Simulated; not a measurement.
Results of a calculation; reference values are marked as such.
All-electron atom: Np+ in [Rn] 5f5 6d1 (not the ground configuration).

Code: a radial shooting solver on a logarithmic mesh with Libxc functionals. Model: Dirac Kohn-Sham, BLYP, spin-unpolarised, spherical densities, finite nucleus; open shells fill j = l - 1/2 first; Fermi nuclear charge, rms radius 5.7436 fm.

Energy parts (eV):
part                       energy
total                  -785351.43
kinetic                 965991.67
electron-nucleus      -2030396.73
Hartree                 292374.74
exchange-correlation    -13321.11

Orbitals (lengths in bohr, moments of r in powers of bohr; <r^-3> diverges for s and p1/2):
[
 {"orbital": "1s1/2", "occ.": "2", "eigenvalue (eV)": "-118745.2", "<r>": "0.01344", "<r^-3>": "-", "<r^4>": "1.853e-07", "<1/r>": "124.8"},
 {"orbital": "2s1/2", "occ.": "2", "eigenvalue (eV)": "-22271.27", "<r>": "0.05562", "<r^-3>": "-", "<r^4>": "0.00002500", "<1/r>": "31.65"},
 {"orbital": "2p1/2", "occ.": "2", "eigenvalue (eV)": "-21508.25", "<r>": "0.04494", "<r^-3>": "-", "<r^4>": "0.00001422", "<1/r>": "31.64"},
 {"orbital": "2p3/2", "occ.": "4", "eigenvalue (eV)": "-17468.61", "<r>": "0.05530", "<r^-3>": "36760", "<r^4>": "0.00002734", "<1/r>": "23.08"},
 {"orbital": "3s1/2", "occ.": "2", "eigenvalue (eV)": "-5642.505", "<r>": "0.1448", "<r^-3>": "-", "<r^4>": "0.0008884", "<1/r>": "11.51"},
 {"orbital": "3p1/2", "occ.": "2", "eigenvalue (eV)": "-5289.821", "<r>": "0.1359", "<r^-3>": "-", "<r^4>": "0.0007505", "<1/r>": "11.42"},
 {"orbital": "3p3/2", "occ.": "4", "eigenvalue (eV)": "-4356.476", "<r>": "0.1545", "<r^-3>": "9160", "<r^4>": "0.001208", "<1/r>": "9.159"},
 {"orbital": "3d3/2", "occ.": "4", "eigenvalue (eV)": "-3790.776", "<r>": "0.1332", "<r^-3>": "1632", "<r^4>": "0.0007625", "<1/r>": "9.063"},
 {"orbital": "3d5/2", "occ.": "6", "eigenvalue (eV)": "-3602.455", "<r>": "0.1387", "<r^-3>": "1248", "<r^4>": "0.0008734", "<1/r>": "8.610"},
 {"orbital": "4s1/2", "occ.": "2", "eigenvalue (eV)": "-1447.386", "<r>": "0.3146", "<r^-3>": "-", "<r^4>": "0.01794", "<1/r>": "4.934"},
 {"orbital": "4p1/2", "occ.": "2", "eigenvalue (eV)": "-1286.879", "<r>": "0.3126", "<r^-3>": "-", "<r^4>": "0.01819", "<1/r>": "4.828"},
 {"orbital": "4p3/2", "occ.": "4", "eigenvalue (eV)": "-1042.212", "<r>": "0.3494", "<r^-3>": "2430", "<r^4>": "0.02802", "<1/r>": "4.049"},
 {"orbital": "4d3/2", "occ.": "4", "eigenvalue (eV)": "-784.7465", "<r>": "0.3456", "<r^-3>": "407.0", "<r^4>": "0.02923", "<1/r>": "3.870"},
 {"orbital": "4d5/2", "occ.": "6", "eigenvalue (eV)": "-739.8833", "<r>": "0.3566", "<r^-3>": "302.8", "<r^4>": "0.03292", "<1/r>": "3.711"},
 {"orbital": "4f5/2", "occ.": "6", "eigenvalue (eV)": "-401.3002", "<r>": "0.3449", "<r^-3>": "75.20", "<r^4>": "0.03451", "<1/r>": "3.449"},
 {"orbital": "4f7/2", "occ.": "8", "eigenvalue (eV)": "-389.5010", "<r>": "0.3503", "<r^-3>": "70.28", "<r^4>": "0.03656", "<1/r>": "3.389"},
 {"orbital": "5s1/2", "occ.": "2", "eigenvalue (eV)": "-323.8335", "<r>": "0.6539", "<r^-3>": "-", "<r^4>": "0.3207", "<1/r>": "2.197"},
 {"orbital": "5p1/2", "occ.": "2", "eigenvalue (eV)": "-260.8348", "<r>": "0.6793", "<r^-3>": "-", "<r^4>": "0.3836", "<1/r>": "2.086"},
 {"orbital": "5p3/2", "occ.": "4", "eigenvalue (eV)": "-202.1769", "<r>": "0.7589", "<r^-3>": "579.9", "<r^4>": "0.5980", "<1/r>": "1.795"},
 {"orbital": "5d3/2", "occ.": "4", "eigenvalue (eV)": "-109.5772", "<r>": "0.8488", "<r^-3>": "80.36", "<r^4>": "1.016", "<1/r>": "1.571"},
 {"orbital": "5d5/2", "occ.": "6", "eigenvalue (eV)": "-100.8856", "<r>": "0.8773", "<r^-3>": "58.84", "<r^4>": "1.163", "<1/r>": "1.511"},
 {"orbital": "6s1/2", "occ.": "2", "eigenvalue (eV)": "-51.3019", "<r>": "1.457", "<r^-3>": "-", "<r^4>": "8.157", "<1/r>": "0.9152"},
 {"orbital": "6p1/2", "occ.": "2", "eigenvalue (eV)": "-33.3546", "<r>": "1.639", "<r^-3>": "-", "<r^4>": "13.82", "<1/r>": "0.8043"},
 {"orbital": "6p3/2", "occ.": "4", "eigenvalue (eV)": "-24.2864", "<r>": "1.901", "<r^-3>": "84.38", "<r^4>": "25.52", "<1/r>": "0.6783"},
 {"orbital": "6d3/2", "occ.": "1", "eigenvalue (eV)": "-6.3517", "<r>": "3.166", "<r^-3>": "4.444", "<r^4>": "257.3", "<1/r>": "0.4051"},
 {"orbital": "5f5/2", "occ.": "5", "eigenvalue (eV)": "-6.2221", "<r>": "1.514", "<r^-3>": "5.863", "<r^4>": "25.78", "<1/r>": "0.9184"},
 {"orbital": "6d5/2", "occ.": "0", "eigenvalue (eV)": "-5.8935", "<r>": "3.350", "<r^-3>": "3.012", "<r^4>": "321.1", "<1/r>": "0.3813"},
 {"orbital": "5f7/2", "occ.": "0", "eigenvalue (eV)": "-5.3657", "<r>": "1.594", "<r^-3>": "5.198", "<r^4>": "35.29", "<1/r>": "0.8821"}
]

The highest occupied level is 5f5/2 at -6.222 eV. Summed over all electrons, <r^2> = 71.90 bohr^2, which gives a Langevin (diamagnetic) susceptibility term of -56.9 x 10^-6 cm^3/mol. The electron density at the nucleus is 6.757e+06 e/bohr^3. The density falls to 0.001 e/bohr^3 at r = 4.37 bohr.

The run behind this took 0.23 s of wall time on one thread (processor not recorded).
